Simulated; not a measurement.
The numbers below are computed, except where a source is named.
Fm XLIII, 58 electrons, occupied as [Kr] 4d10 4f12 (the NIST ground configuration). Level of theory: Dirac Kohn-Sham, BLYP, spin-unpolarised, spherical densities, finite nucleus; open shells fill j = l - 1/2 first; Fermi nuclear charge, rms radius 5.89 fm (estimated from 0.836 A^(1/3) + 0.57 fm) (a radial shooting solver on a logarithmic mesh with Libxc functionals).

Unscreened Slater integrals over Kohn-Sham orbitals (hartree). Large and small components are both included.

integral           value
F0(4f7/2,4f7/2)   3.1433
F2(4f7/2,4f7/2)   1.6667
F4(4f7/2,4f7/2)   1.0880
F6(4f7/2,4f7/2)  0.79609
F0(4f7/2,4f5/2)   3.1671
F2(4f7/2,4f5/2)   1.6755
F4(4f7/2,4f5/2)   1.0928
G2(4f7/2,4f5/2)   1.6541
G4(4f7/2,4f5/2)   1.0795
G6(4f7/2,4f5/2)  0.78982
F0(4f7/2,4d5/2)   3.0028
F2(4f7/2,4d5/2)   1.4939
F4(4f7/2,4d5/2)  0.96889
G1(4f7/2,4d5/2)   1.5442
G3(4f7/2,4d5/2)   1.0594
G5(4f7/2,4d5/2)  0.77645
F0(4f7/2,4d3/2)   3.0559
F2(4f7/2,4d3/2)   1.5297
G3(4f7/2,4d3/2)   1.0966
G5(4f7/2,4d3/2)  0.80062
F0(4f5/2,4f5/2)   3.1918
F2(4f5/2,4f5/2)   1.6854
F4(4f5/2,4f5/2)   1.0985
F0(4f5/2,4d5/2)   3.0231
F2(4f5/2,4d5/2)   1.4937
F4(4f5/2,4d5/2)  0.96539
G1(4f5/2,4d5/2)   1.5234
G3(4f5/2,4d5/2)   1.0458
G5(4f5/2,4d5/2)  0.76660
F0(4f5/2,4d3/2)   3.0775
F2(4f5/2,4d3/2)   1.5309
G1(4f5/2,4d3/2)   1.6148
G3(4f5/2,4d3/2)   1.0988
F0(4d5/2,4d5/2)   2.9278
F2(4d5/2,4d5/2)   1.4904
F4(4d5/2,4d5/2)   1.0111
F0(4d5/2,4d3/2)   2.9744
F2(4d5/2,4d3/2)   1.5080
G2(4d5/2,4d3/2)   1.4933
G4(4d5/2,4d3/2)   1.0135
F0(4d3/2,4d3/2)   3.0244
F2(4d3/2,4d3/2)   1.5313

The calculation behind this took 0.1 s of wall time on one thread (processor not recorded).
